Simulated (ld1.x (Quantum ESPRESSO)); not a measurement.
# Logarithmic derivatives: neptunium, PAW

* Element: neptunium
* Generator: ld1.x (Quantum ESPRESSO) 7.5
* Type: PAW
* Functional: PBE
* Relativity: scalar-relativistic
* Frozen core: [Xe] 4f14 5d10
* Valence charge: 15
* Reference configuration: 5f4 6s2 6p6 6d1 7s1.5 7p0.5
* Partial waves: 6s (bound): rcut 1.80, rcutus 1.95 bohr; 7s (bound): rcut 1.80, rcutus 1.95 bohr; 6p (bound): rcut 2.30, rcutus 2.75 bohr; 7p (bound): rcut 2.30, rcutus 2.75 bohr; 6d (bound): rcut 3.45, rcutus 4.30 bohr; 6d channel at 4.65 Ry: rcut 3.45, rcutus 4.30 bohr; 5f (bound): rcut 1.60, rcutus 1.75 bohr; 5f channel at 2.1 Ry: rcut 1.60, rcutus 1.75 bohr
* Local potential: all-electron potential smoothed inside 3.45 bohr (lloc = -1)
* Core correction: Bessel-smoothed model core, default radius (core density twice the valence density)
* Augmentation charge: BESSEL, radius 1.85 bohr

The phase is arctan(r·u′/u) with u = r·R(r), unwrapped; energies in Ry, scanned from -6 to 5 Ry. A pole is an energy at which the radial function vanishes at the test radius. The pseudo phase is shifted by a multiple of π to meet the all-electron one at the reference energy, and phase errors are pseudo minus all-electron; the curves can meet again beyond the range given. Levels narrower than the energy grid can be missing from the lists of poles. n/a: not evaluated, since a narrow level or a reset projector energy made the automatic matching unsafe.

```json
{"channel": "s", "radius (bohr)": "4.65", "reference energy (Ry)": "-0.35", "poles, all-electron": "0.03, 2.74", "poles, pseudo": "0.03, 2.62", "unbroken range about the reference energy with phases within 0.05 rad": "below 1.1", "phase error 1 Ry above the reference energy (rad)": "-0.003"}
{"channel": "p", "radius (bohr)": "4.65", "reference energy (Ry)": "-0.11", "poles, all-electron": "-1.80, 0.75, 3.76", "poles, pseudo": "-1.80, 0.74, 3.55", "unbroken range about the reference energy with phases within 0.05 rad": "below 1.8", "phase error 1 Ry above the reference energy (rad)": "-0.001"}
{"channel": "d", "radius (bohr)": "4.65", "reference energy (Ry)": "-0.21", "poles, all-electron": "-0.06, 1.97", "poles, pseudo": "-0.06, 2.11", "unbroken range about the reference energy with phases within 0.05 rad": "below 0.5", "phase error 1 Ry above the reference energy (rad)": "+0.410"}
{"channel": "f", "radius (bohr)": "4.65", "reference energy (Ry)": "-0.37", "poles, all-electron": "1.42, 3.92", "poles, pseudo": "1.42, 3.96", "unbroken range about the reference energy with phases within 0.05 rad": "n/a", "phase error 1 Ry above the reference energy (rad)": "n/a"}
```

Phases in the f channel:

```csv
E (Ry),all-electron,pseudo
-6.00,1.484,1.484
-5.48,1.480,1.480
-4.96,1.476,1.476
-4.44,1.471,1.471
-3.92,1.465,1.465
-3.40,1.458,1.458
-2.88,1.448,1.448
-2.36,1.437,1.437
-1.84,1.421,1.421
-1.32,1.397,1.397
-0.80,1.357,1.357
-0.28,-1.814,-1.814
0.24,-2.092,-2.090
0.76,-4.135,-4.130
1.28,-4.666,-4.665
1.80,-4.825,-4.825
2.32,-5.226,-5.225
2.84,-7.547,-7.542
3.36,-7.774,-7.771
3.88,-7.850,-7.845
4.40,-7.908,-7.899
4.92,-7.995,-7.968
```

The run behind this took 2.2 s (wall time) on one thread (processor not recorded).
